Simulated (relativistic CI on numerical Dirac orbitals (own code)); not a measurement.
Computed by Dirac-Coulomb-Breit CI, separate exchange-only KLI orbitals for each configuration, model QED, unscaled Slater integrals (own radial code, finite nucleus).

Configurations in the expansion (outside the closed core [Kr] 4d10 4f14): 5s2.5p6.5d4, 5s2.5p6.5d3.5f, 5s2.5p5.5d5, 5s2.5p6.5d3.6s, 5s2.5p6.5d3.5g, 5s.5p6.5d5, 5s2.5p6.5d3.6p, 5s2.5p5.5d4.5f, 5s2.5p6.5d2.5f.6s, 5s2.5p6.5d2.6s.6p, 5s2.5p6.5d3.6d, 5s2.5p5.5d4.5g, 5s.5p6.5d4.5f, 5s2.5p5.5d4.6s, 5s2.5p6.5d3.7s, 5s2.5p6.5d3.6f, 5s2.5p6.5d3.7p, 5s2.5p6.5d3.8s, 5s2.5p6.5d2.5f2, 5s2.5p6.5d.5f3, 5s2.5p6.5d.5f2.6s, 5s2.5p6.5d.5f2.5g, 5s2.5p6.5d.5f2.6p, 5s2.5p6.5d2.6s2, 5s2.5p6.5d.5f.6s2, 5s2.5p6.5d.5g.6s2, 5s2.5p6.5d.6s2.6p, 5p6.5d6, 5p5.5d7, 5s2.5p6.5d2.6p2, 5s2.5p6.5d.5f.6p2, 5s2.5p6.5d.6s.6p2, 5s2.5p6.5d.5g.6p2, 5s2.5p6.5d.6p3. Double excitations out of closed p, d and f shells are left out; levels of such configurations are missing from the list, as are those of other unlisted configurations, and high levels can miss mixing partners. These lack a partner that the ground configuration has and come out too high: 5s2.5p5.5d4.5f, 5s2.5p6.5d3.6d, 5s2.5p5.5d4.5g, 5s.5p6.5d4.5f, 5s2.5p5.5d4.6s.

At this charge energies of transitions that change n are usually good to better than 1 %, and those within a shell (Δn = 0) to a few per cent. Terms inside the open d or f shell come out 10 to 20 % too wide with unscaled integrals.

Outline of the computed level scheme of Th XIX. Lowest level of each configuration: 5s2.5p6.5d4 3P_0 at 0.000 eV; 5s2.5p5.5d5 7P°_4 at 99.016 eV; 5s2.5p6.5d3.6s 5F_1 at 103.257 eV.

Some strong electric-dipole decays among the lowest 45 levels: 5s2.5p5.5d5 3D°_1 → 5s2.5p6.5d4 3P_0 (3.2e+10 s⁻¹); 5s2.5p5.5d5 5P°_2 → 5s2.5p6.5d4 5D_1 (5.0e+09 s⁻¹).

LS names give the leading component of a level, which can be under half, so a name can repeat, a term be missing and a line seem to break the LS rules.

Run time: the calculation behind this took 31 s of wall time on one thread of Intel Xeon Platinum 8259CL (Skylake/Cascade Lake). The host was shared, so the time is rough.
